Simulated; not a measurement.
Input for the program:
Input:
```yaml
crystal:
  periodic: [false, false, false]
  atoms:
    - {symbol: O, position_ang: [-0.00000000, -0.00000000, -0.10875415]}
    - {symbol: H, position_ang: [0.00000000, 0.00000000, 0.87003317]}
basis:
  gaussian:
    orbitals: def2-TZVPD
total_charge: -1
magnetization: {spin_polarized: false}
correlation: {method: mp2}
```

Question: What total energy does the program with MP2/def2-TZVPD give?

Answer: -75.694599 Ha

Question: What number of basis functions does MP2/def2-TZVPD give?

Answer: 49

Question: What MP2 correlation energy does MP2/def2-TZVPD give?

Answer: -0.2814 Eh

A gas-phase anion may not be bound at this level; its values then depend on the basis.
